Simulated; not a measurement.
Several starts with the same atoms were relaxed. Sb5. Multiplicity 2 throughout.

The numbers are results of B3LYP (VWN5)-D3(BJ)/def2-TZVP with def2 ECPs, unrestricted, not measurements.

```tsv
	start	first stationary point	final structure	point group	ΔE (kcal/mol)
A	square pyramid	minimum	network as at the start; three-dimensional, 8 bonds (4 Sb with 3 neighbours, 1 Sb with 4 neighbours) [Sb]12[Sb]3[Sb]4[Sb]1[Sb]234	C4v	0.0
B	centred tetrahedron	minimum	three-dimensional, 6 bonds (1 Sb with 1 neighbour, 1 Sb with 2 neighbours, 3 Sb with 3 neighbours)	Cs	19.0
C	linear chain	not proven a minimum	complex of Sb3 + Sb2 (closest contact Sb···Sb 3.7 Å)	C∞v	79.6
D	planar ring	not proven a minimum	network as at the start; planar, 5 bonds (5 Sb with 2 neighbours); the same five-membered ring as F at the same energy, flat here and puckered there	C2v	11.6
E	trigonal bipyramid	minimum	three-dimensional, 8 bonds (4 Sb with 3 neighbours, 1 Sb with 4 neighbours) [Sb]12[Sb]3[Sb]4[Sb]1[Sb]234	C4v	0.0
F	trapezoid	first-order saddle (C2v; mode on Sb; against the end: Sb–Sb 2.69/2.71/2.75 against 2.67/2.76/2.82 Å; sorted bond angles differing by up to 11°, perhaps another electronic state)	three-dimensional, 5 bonds (5 Sb with 2 neighbours)	Cs	11.6
```

A symmetric start tends to keep its symmetry and may stop on a saddle point; such points were followed down their imaginary modes. ΔE is the electronic energy of the final structure above the lowest one found. Bonds are judged by distance (1.2 times the sum of covalent radii, 1.32 for bridging hydrogen, 1.5 where pieces are held stiffly; atoms across a flat four-ring of two O, N, S or halogen bridges, and doubly bridged s-block atoms, are not joined). These are local relaxations, not a global search.
Spin–orbit coupling is left out, which matters for heavy atoms. The multiplicity was held at 2; other spin states were not compared, and one may lie lower.
B: <S²> is 1.71 against 0.75 for a pure state, so the energy is that of a mixture of spin states.
C: Which piece holds the spin is not read from the run.
